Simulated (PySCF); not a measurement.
# A survey of 15N NMR shifts

Computational details: shieldings: GIAO PBE0/pcSseg-1, GFN2-xTB structure, in PySCF (gas phase, non-relativistic Hamiltonian, one averaged value for each set of equivalent atoms, a single conformation).

Shieldings were converted by a linear fit to measured shifts: 15N: δ = -148.07 − 0.921σ (rms 6.3 ppm, 71 shifts vs CH3NO2, solution or neat liquid). A few per cent of atoms miss by over 2 rms, more outside the fitted compound classes.

Q: Give the 15N shifts of `N[SiH2]Oc1ccccc1`, `N#C[C@@H]1C[C@H](C=O)C[SiH2]1`, `[SiH3]c1cnc(Cl)cn1`, `Cn1cnnc1Cl`, `N#CC[SiH](Cl)CC#N`, `Cn1ncc(Cl)n1`.

A: 
```tsv
compound	environment	δ (ppm)
N[SiH2]Oc1ccccc1	nitrogen bonded to Si, 2 H	-376.9
N#C[C@@H]1C[C@H](C=O)C[SiH2]1	nitrile nitrogen	-121.0
[SiH3:1][c:2]1[cH:3][n:4][c:5]([Cl:6])[cH:7][n:8]1	N8: pyridine-type ring nitrogen	-16.8
[SiH3:1][c:2]1[cH:3][n:4][c:5]([Cl:6])[cH:7][n:8]1	N4: pyridine-type ring nitrogen	-60.1
[CH3:1][n:2]1[cH:3][n:4][n:5][c:6]1[Cl:7]	N4: pyridine-type nitrogen of an azole	-57.0
[CH3:1][n:2]1[cH:3][n:4][n:5][c:6]1[Cl:7]	N5: pyridine-type nitrogen of an azole	-61.3
[CH3:1][n:2]1[cH:3][n:4][n:5][c:6]1[Cl:7]	N2: pyrrole-type ring nitrogen	-220.4
N#CC[SiH](Cl)CC#N	nitrile nitrogen (×2)	-116.7
[CH3:1][n:2]1[n:3][cH:4][c:5]([Cl:6])[n:7]1	N3: pyridine-type nitrogen of an azole	-54.0
[CH3:1][n:2]1[n:3][cH:4][c:5]([Cl:6])[n:7]1	N7: pyridine-type nitrogen of an azole	-62.6
[CH3:1][n:2]1[n:3][cH:4][c:5]([Cl:6])[n:7]1	N2: pyrrole-type ring nitrogen	-150.4
```

Time and hardware: 6 timed runs behind this (PBE0/pcSseg-1 NMR shielding; inputs of 11 to 18 atoms) needed 7.1 to 87 s of wall time each (median 61 s), on one thread of various AMD EPYC, Arm Neoverse and Intel Xeon processors (where recorded). Some hosts were shared, so the times are rough.
